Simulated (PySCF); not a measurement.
# C₆ coefficients of unlike pairs at PBE

Calculated with PySCF 2.14 from the dipole response of each species, C₆(A,B) = (3/π) ∫ α_A(iu) α_B(iu) du, in atomic units, from isotropic polarisabilities. For ions this is the dispersion term alone; charge-induced terms of lower order in 1/R come first.

```
species           configuration                                                                               basis      relativity  α (bohr³)  C₆ (like pair)
     Cr       [Ar] 3d5 4s1 (7S)  x2c-QZVPPall with one added diffuse shell each of s, p, d, f, g type (12s8p6d4f3g)   spin-free X2C      70.03           579.7
     I⁺  [Kr] 4d10 5s2 5p4 (3P)                  def2-TZVPPD with the def2 core potential (28 electrons) (7s6p4d2f)  core potential      20.58           177.7
     Rn               [Rn] (1S)                                               aug-cc-pVDZ-PP with ECP60MDF (5s4p3d)  core potential      33.42           400.0
     He                1s2 (1S)              aug-cc-pVTZ with one added diffuse shell each of s, p, d type (5s4p3d)            none      1.583           1.738
```

Question: Estimate C₆ for He with I⁺.

Answer: The integral gives 17.15. The combination rule 2 C_A C_B / (C_A α_B/α_A + C_B α_A/α_B) gives 17.03 and the geometric mean 17.57.

No spin-orbit coupling is included.

The other pairs:

```json
{"pair": "He, Rn", "C₆": "25.13"}
{"pair": "Rn, Cr", "C₆": "434.8"}
{"pair": "Rn, I⁺", "C₆": "265.3"}
{"pair": "He, Cr", "C₆": "24.73"}
{"pair": "I⁺, Cr", "C₆": "281.2"}
```
